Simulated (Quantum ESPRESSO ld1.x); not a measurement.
Values are calculated unless marked as measured or tabulated.
Ionisation of Rn+, [Hg] 6p5, to Rn2+, [Hg] 6p4, under several functionals. Dirac Kohn-Sham, spin-unpolarised, spherical densities, point nucleus; open shells are shared between the two j in proportion to 2j + 1; ld1.x of Quantum ESPRESSO 7.5.

\begin{tabular}{lrrrrrr}
functional & E(Rn+) (hartree) & Exc (hartree) & IE (eV) & -e(HOMO) (eV) & <r> HOMO (bohr) & IE error (eV) \\ \hline
revPBE & -23621.36 & -424.57 & 20.599 & 14.828 & 2.434 & +1.609 \\
BLYP & -23622.08 & -425.29 & 20.492 & 14.708 & 2.448 & +1.502 \\
LDA (Slater exchange, Perdew-Zunger correlation) & -23608.58 & -411.68 & 20.895 & 15.077 & 2.434 & +1.905 \\
PW86 exchange with PBE correlation & -23621.26 & -424.45 & 20.583 & 14.839 & 2.448 & +1.593 \\
Engel-Vosko exchange with Perdew-Wang LDA correlation & -23624.56 & -427.79 & 20.577 & 14.860 & 2.459 & +1.587 \\
LDA (Slater exchange, Perdew-Wang correlation) & -23608.57 & -411.67 & 20.891 & 15.072 & 2.434 & +1.901 \\
PBE & -23620.91 & -424.11 & 20.652 & 14.877 & 2.437 & +1.662 \\
LDA (Slater exchange, Gunnarsson-Lundqvist correlation) & -23610.54 & -413.66 & 21.184 & 15.347 & 2.427 & +2.194 \\
Slater X-alpha with alpha = 1 & -23801.69 & -609.03 & 23.897 & 17.699 & 2.303 & +4.907 \\
\end{tabular}

NIST Atomic Spectra Database: 19.0 eV (theoretical). Closest: BLYP. The Delta-SCF values span 3.41 eV, the total energies 193.12 hartree. The highest occupied level is 6p3/2. Spin polarisation and multiplet splitting are left out, so open shells lie too high by an amount that depends on their filling. Sharing an open shell by 2j + 1 raises it above the true ground level by a part of the spin-orbit splitting, which enters the differences from NIST.

Beside tabulated values, note that spin-unpolarised runs miss the spin-polarisation part of the exchange energy of open shells.

Run times: 18 timed runs behind this took 0.9 to 1.4 s of wall time each (median 1.1 s), on one thread (processor not recorded).
